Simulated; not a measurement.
## Nudged elastic band run: C$_{2}$H$_{5}$BO$_{2}$

Input file:

```yaml
crystal:
  periodic: [false, false, false]
  atoms:
    - { symbol: C, position_ang: [-0.100113, -1.07709, 1.3819] }
    - { symbol: C, position_ang: [0.921569, -0.694392, 0.580094] }
    - { symbol: O, position_ang: [0.83134, -0.074153, -0.697704] }
    - { symbol: B, position_ang: [-0.220838, 0.82435, -0.928854] }
    - { symbol: O, position_ang: [-0.287281, 1.233911, -2.253619] }
    - { symbol: H, position_ang: [0.109289, -1.594215, 2.331482] }
    - { symbol: H, position_ang: [-1.154687, -0.883752, 1.131358] }
    - { symbol: H, position_ang: [1.980075, -0.92684, 0.833941] }
    - { symbol: H, position_ang: [-0.947008, 1.217993, -0.078322] }
    - { symbol: H, position_ang: [-1.049346, 1.923088, -2.297175] }
basis:
  gaussian: { orbitals: STO-3G }
hamiltonian:
  xc: revpbe
  dispersion: d4
neb:
  order_check: false
  images: 5
  f_tol: 0.05
  max_iterations: 60
  final_atoms:
    - { symbol: C, position_ang: [-0.06672753, -1.09299801, 1.36948662] }
    - { symbol: C, position_ang: [0.85503263, -0.63909948, 0.48849629] }
    - { symbol: O, position_ang: [0.62015871, 0.10404321, -0.70474428] }
    - { symbol: B, position_ang: [-0.47450897, 0.98343218, -0.76463697] }
    - { symbol: O, position_ang: [-0.71563349, 1.58272422, -1.9868188] }
    - { symbol: H, position_ang: [0.25018178, -1.69634155, 2.23474588] }
    - { symbol: H, position_ang: [-1.14126238, -0.87423785, 1.26889153] }
    - { symbol: H, position_ang: [1.93432485, -0.8909198, 0.59128774] }
    - { symbol: H, position_ang: [-1.16674743, 1.27337534, 0.14688936] }
    - { symbol: H, position_ang: [-0.01181817, 1.19892173, -2.64049635] }
  initial_path:
    images:
      - { positions_ang: [[-0.100113, -1.07709, 1.3819], [0.921569, -0.694392, 0.580094], [0.83134, -0.074153, -0.697704], [-0.220838, 0.82435, -0.928854], [-0.287281, 1.233911, -2.253619], [0.109289, -1.594215, 2.331482], [-1.154687, -0.883752, 1.131358], [1.980075, -0.92684, 0.833941], [-0.947008, 1.217993, -0.078322], [-1.049346, 1.923088, -2.297175]] }
      - { positions_ang: [[-0.04698565, -1.05833979, 1.41390553], [0.91335971, -0.69092123, 0.56069427], [0.75953164, 0.01076915, -0.65541739], [-0.3428076, 0.81710123, -0.932336], [-0.43585567, 1.38465663, -2.20111194], [0.16949734, -1.60568502, 2.31331602], [-1.08853558, -0.77409794, 1.25113662], [1.96125291, -0.98754555, 0.75043786], [-1.17934178, 0.99767758, -0.15174924], [-0.62711533, 1.85528493, -2.34577472]] }
      - { positions_ang: [[0.00614171, -1.03958959, 1.44591106], [0.90515042, -0.68745046, 0.54129454], [0.68772327, 0.09569129, -0.61313077], [-0.46477719, 0.80985246, -0.93581801], [-0.58443033, 1.53540226, -2.14860489], [0.22970568, -1.61715504, 2.29515004], [-1.02238416, -0.66444388, 1.37091524], [1.94243082, -1.04825109, 0.66693471], [-1.41167556, 0.77736217, -0.22517649], [-0.20488465, 1.78748186, -2.39437444]] }
      - { positions_ang: [[0.05926906, -1.02083938, 1.47791659], [0.89694114, -0.68397968, 0.52189481], [0.61591491, 0.18061344, -0.57084416], [-0.58674679, 0.80260369, -0.93930001], [-0.733005, 1.68614789, -2.09609783], [0.28991401, -1.62862505, 2.27698406], [-0.95623274, -0.55478981, 1.49069387], [1.92360873, -1.10895664, 0.58343157], [-1.64400934, 0.55704675, -0.29860373], [0.21734602, 1.7196788, -2.44297416]] }
      - { positions_ang: [[0.0172702, -1.04489225, 1.44177327], [0.88297163, -0.66901962, 0.51076197], [0.61732951, 0.15509003, -0.61547753], [-0.54933419, 0.86287986, -0.881079], [-0.72721449, 1.65167333, -2.05967149], [0.27666994, -1.65119722, 2.26290467], [-1.01790929, -0.66127249, 1.41675975], [1.92718077, -1.03627769, 0.58605029], [-1.48492203, 0.79582295, -0.15010603], [0.14095796, 1.54609311, -2.50881489]] }
      - { positions_ang: [[-0.02472867, -1.06894513, 1.40562994], [0.86900213, -0.65405955, 0.49962913], [0.61874411, 0.12956662, -0.66011091], [-0.51192158, 0.92315602, -0.82285799], [-0.72142399, 1.61719878, -2.02324515], [0.26342586, -1.67376939, 2.24882527], [-1.07958583, -0.76775517, 1.34282564], [1.93075281, -0.96359875, 0.58866902], [-1.32583473, 1.03459914, -0.00160834], [0.0645699, 1.37250742, -2.57465562]] }
      - { positions_ang: [[-0.06672753, -1.09299801, 1.36948662], [0.85503263, -0.63909948, 0.48849629], [0.62015871, 0.10404321, -0.70474428], [-0.47450897, 0.98343218, -0.76463697], [-0.71563349, 1.58272422, -1.9868188], [0.25018178, -1.69634155, 2.23474588], [-1.14126238, -0.87423785, 1.26889153], [1.93432485, -0.8909198, 0.59128774], [-1.16674743, 1.27337534, 0.14688936], [-0.01181817, 1.19892173, -2.64049635]] }
```

Command:

```bash
$ dft run input.yaml --threads 1 --pin off --max-ram 2048MiB --backend cpu --events-out ev --progress --plain --runs-dir out
```

Output, in part (warnings, iteration lines, the closing report on the highest movable image, with atoms numbered from 0):

```
NEB end point (image 0): max|allowed force component| = 1.112e-2 eV/Å (the criterion of neb.relax_end_points is 1.000e-2)
NEB end point (image 6): max|allowed force component| = 4.273e-3 eV/Å (the criterion of neb.relax_end_points is 1.000e-2)
NEB iter   1: max|band force component| = 1.309e2 eV/Å  barrier→ = 23.4714 eV  barrier← = 23.5567 eV  Δτ_max = 0.2000 Å  (168 SCF iters)
NEB iter   2: max|band force component| = 4.982e1 eV/Å  barrier→ = 10.8807 eV  barrier← = 10.9660 eV  Δτ_max = 0.1986 Å  (152 SCF iters)
NEB iter   3: max|band force component| = 3.004e1 eV/Å  barrier→ = 5.3382 eV  barrier← = 5.4235 eV  Δτ_max = 0.1959 Å  (149 SCF iters)
NEB iter   4: max|band force component| = 1.488e1 eV/Å  barrier→ = 2.7440 eV  barrier← = 2.8293 eV  Δτ_max = 0.1907 Å  (150 SCF iters)
NEB iter   5: max|band force component| = 5.948e0 eV/Å  barrier→ = 1.7198 eV  barrier← = 1.8050 eV  Δτ_max = 0.1991 Å  (149 SCF iters)
NEB iter   6: max|band force component| = 6.380e0 eV/Å  barrier→ = 2.0087 eV  barrier← = 2.0940 eV  Δτ_max = 0.1030 Å  (153 SCF iters)
NEB iter   7: max|band force component| = 2.610e0 eV/Å  barrier→ = 1.0787 eV  barrier← = 1.1640 eV  Δτ_max = 0.1992 Å  (143 SCF iters)
NEB iter   8: max|band force component| = 2.880e1 eV/Å  barrier→ = 4.3286 eV  barrier← = 4.4139 eV  Δτ_max = 0.1001 Å  (149 SCF iters)
NEB iter   9: max|band force component| = 8.509e0 eV/Å  barrier→ = 1.6654 eV  barrier← = 1.7507 eV  Δτ_max = 0.1965 Å  (139 SCF iters)
NEB iter  10: max|band force component| = 3.612e0 eV/Å  barrier→ = 0.8568 eV  barrier← = 0.9421 eV  Δτ_max = 0.1959 Å  (148 SCF iters)
NEB iter  11: max|band force component| = 7.894e-1 eV/Å  barrier→ = 0.4797 eV  barrier← = 0.5650 eV  Δτ_max = 0.2000 Å  (146 SCF iters)
NEB iter  12: max|band force component| = 1.071e0 eV/Å  barrier→ = 0.3941 eV  barrier← = 0.4794 eV  Δτ_max = 0.1004 Å  (151 SCF iters)
NEB iter  13: max|band force component| = 1.193e0 eV/Å  barrier→ = 0.4501 eV  barrier← = 0.5354 eV  Δτ_max = 0.0507 Å  (140 SCF iters)
NEB iter  14: max|band force component| = 1.079e0 eV/Å  barrier→ = 0.4199 eV  barrier← = 0.5052 eV  Δτ_max = 0.0505 Å  (142 SCF iters)
NEB iter  15: max|band force component| = 7.110e-1 eV/Å  barrier→ = 0.4469 eV  barrier← = 0.5322 eV  Δτ_max = 0.0501 Å  (141 SCF iters)
NEB iter  16: max|band force component| = 1.131e0 eV/Å  barrier→ = 0.4679 eV  barrier← = 0.5532 eV  CI = image 3  Δτ_max = 0.1003 Å  (142 SCF iters)
NEB iter  17: max|band force component| = 1.073e0 eV/Å  barrier→ = 0.6207 eV  barrier← = 0.7060 eV  CI = image 3  Δτ_max = 0.1919 Å  (120 SCF iters)
NEB iter  18: max|band force component| = 4.667e-1 eV/Å  barrier→ = 0.8137 eV  barrier← = 0.8990 eV  CI = image 3  Δτ_max = 0.1080 Å  (145 SCF iters)
NEB iter  19: max|band force component| = 7.821e-1 eV/Å  barrier→ = 0.8162 eV  barrier← = 0.9015 eV  CI = image 3  Δτ_max = 0.0551 Å  (140 SCF iters)
NEB iter  20: max|band force component| = 5.318e-1 eV/Å  barrier→ = 0.7934 eV  barrier← = 0.8787 eV  CI = image 3  Δτ_max = 0.0551 Å  (142 SCF iters)
NEB iter  21: max|band force component| = 4.893e-1 eV/Å  barrier→ = 0.7879 eV  barrier← = 0.8732 eV  CI = image 3  Δτ_max = 0.0978 Å  (142 SCF iters)
NEB iter  22: max|band force component| = 2.675e-1 eV/Å  barrier→ = 0.7839 eV  barrier← = 0.8692 eV  CI = image 3  Δτ_max = 0.0326 Å  (134 SCF iters)
NEB iter  23: max|band force component| = 2.197e-1 eV/Å  barrier→ = 0.7818 eV  barrier← = 0.8671 eV  CI = image 3  Δτ_max = 0.0192 Å  (126 SCF iters)
NEB iter  24: max|band force component| = 1.445e-1 eV/Å  barrier→ = 0.7804 eV  barrier← = 0.8657 eV  CI = image 3  Δτ_max = 0.0134 Å  (114 SCF iters)
NEB iter  25: max|band force component| = 5.879e-2 eV/Å  barrier→ = 0.7797 eV  barrier← = 0.8650 eV  CI = image 3  Δτ_max = 0.0082 Å  (104 SCF iters)
NEB iter  26: max|band force component| = 4.026e-2 eV/Å  barrier→ = 0.7796 eV  barrier← = 0.8649 eV  CI = image 3  Δτ_max = 0.0000 Å  (230 SCF iters)
Total energy: -6834.62419962 eV, -251.1678066613 hartree
Atom 0 at     0.016554    -0.764725     1.589758 Å, force    -0.002826     0.017705     0.018409 eV/Å
Atom 1 at     0.850674    -0.745630     0.525290 Å, force     0.012154    -0.009647     0.017168 eV/Å
Atom 2 at     0.817272     0.192923    -0.553139 Å, force     0.006391     0.010283     0.000515 eV/Å
Atom 3 at    -0.414498     0.535477    -1.127057 Å, force     0.013343    -0.036025    -0.014355 eV/Å
Atom 4 at    -0.355218     1.388801    -2.222633 Å, force    -0.008077     0.040989     0.000420 eV/Å
Atom 5 at     0.166851    -1.494371     2.401859 Å, force    -0.000095    -0.003186    -0.014080 eV/Å
Atom 6 at    -0.830472    -0.066563     1.685848 Å, force    -0.003052    -0.006434    -0.003300 eV/Å
Atom 7 at     1.723646    -1.431671     0.444368 Å, force    -0.008629    -0.000658    -0.007501 eV/Å
Atom 8 at    -1.403875    -0.031640    -0.776692 Å, force    -0.007691     0.012317     0.006787 eV/Å
Atom 9 at    -0.487935     2.366298    -1.964500 Å, force    -0.001518    -0.025344    -0.004062 eV/Å
Dipole moment:    -0.001794     0.172058     0.191695 e Å
```

It converged. The profile has 3 maxima (images 1, 3, 5) with wells between them (images 2, 4): this band takes more than one step, which may be the mechanism or a detour left from its start path. The dihedral O3–B4–O5–H10 jumps by 92° between images 3 and 4, so the path isn't resolved there. A vibrational analysis at the climbing image gives one clearly imaginary mode, 834i cm⁻¹: a first-order saddle point. Limits of this set-up: minimal basis.

Final band (atoms are numbered from 1 in the order of the input):

| image | path coordinate (Å) | energy (kcal/mol) | dihedral O3–B4–O5–H10 (°) |
| --- | --- | --- | --- |
| 0 | 0.00 | 0.0 | -177 |
| 1 | 0.96 | 0.5 | 180 |
| 2 | 1.93 | 0.0 | 178 |
| 3 | 2.89 | 18.0 | -95 |
| 4 | 3.97 | -1.9 | -3 |
| 5 | 5.06 | -1.7 | 0 |
| 6 | 6.14 | -2.0 | 2 |

Run time: 2.6 min on 1 thread of Intel(R) Xeon(R) Platinum 8488C (Sapphire Rapids) (shared host), peak memory 0.19 GiB.
